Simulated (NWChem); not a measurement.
# C$_{3}$H$_{4}$O$_{3}$; SMILES CC1OC(=O)O1

```xyz
10

C     -0.4964     2.0071     0.0000
C      0.4532     0.8540     0.0000
O      0.2034    -0.1247     1.0098
C     -0.0111    -1.0102     0.0000
O     -0.2840    -2.1549     0.0000
O      0.2034    -0.1247    -1.0098
H     -0.3287     2.6271    -0.8923
H     -1.5341     1.6459     0.0000
H     -0.3287     2.6271     0.8923
H      1.5142     1.1535     0.0000
```
Atoms are numbered in this order, from 1.

Program: NWChem. Pople sets run with spherical d functions. The geometry was optimised at PBE0/def2-SVP. Level: M06-2X/6-31G* with SMD (1 M gas to 1 M solution), gas-phase geometry.

```tsv
solvent	dielectric constant	solvation free energy (kcal/mol)	cavity-dispersion-structure term (kcal/mol)	dipole in solution (D)
water	78.4	-5.1	4.4	5.53
tetrahydrofuran	7.43	-7.0	-2.0	5.05
2-propanol	19.3	-5.8	2.5	5.37
ethylene glycol	40.2	(withheld)	(withheld)	5.51
ethanol	24.9	-5.4	3.4	5.43
cyclohexanone	15.6	-7.3	-1.7	5.13
```

**Question.** Some entries are withheld; supply them.

**Answer.** 
- ethylene glycol, solvation free energy (kcal/mol): -1.8
- ethylene glycol, cavity-dispersion-structure term (kcal/mol): 7.6
